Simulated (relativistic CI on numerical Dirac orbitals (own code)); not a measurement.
## Lr⁸⁷⁺: q coefficients and field-shift factors

These numbers are calculated, not measured: Dirac-Coulomb-Breit CI, KLI orbitals optimised for each configuration, derivatives by finite differences, unscaled Slater integrals, QED left out (own radial code, finite nucleus).

Configurations in the expansion (outside the closed core [Ne]): 3s2.3p4, 3s2.3p3.3d, 3s.3p5, 3s2.3p2.3d2, 3p6, 3s.3p4.3d, 3p4.3d2, 3s.3p3.3d2. Levels of other configurations are missing.

With x = (α/α₀)² − 1 an excitation energy changes as ω = ω₀ + qx; K = 2q/ω₀ is the relative enhancement. Terms are leading LS components, so labels can repeat. The field-shift factor is F = δν/δ⟨r²⟩ for the transition from the lowest level.

Lowest level 3s2.3p4 3P_2.

```tsv
Level	ω₀ (cm⁻¹)	q (cm⁻¹)	K	F (GHz/fm²)
3s2.3p4 1S_0	249701	27130	0.217	29.3
3s2.3p3.3d 3D°_2	2960012	326200	0.22	337
3s2.3p3.3d 3F°_3	3070588	319000	0.208	352
3s2.3p3.3d 3D°_1	3076974	340900	0.222	305
3s2.3p3.3d 3P°_0	3078597	355800	0.231	331
3s2.3p3.3d 3F°_4	5959107	3.414e+06	1.15	793
3s2.3p2.3d2 3F_2	6032751	679300	0.225	636
3s2.3p3.3d 3D°_2	6079281	3.454e+06	1.14	689
3s2.3p3.3d 3D°_3	6292888	3.455e+06	1.1	752
3s2.3p2.3d2 3P_0	6366080	727700	0.229	646
3s2.3p3.3d 3D°_1	6443528	3.479e+06	1.08	763
3s2.3p2.3d2 3F_3	9110309	3.794e+06	0.833	1040
3s2.3p2.3d2 3P_2	9247084	3.797e+06	0.821	1050
```

At this charge energies of transitions that change n are usually good to better than 1 %, and those within a shell (Δn = 0) to a few per cent.
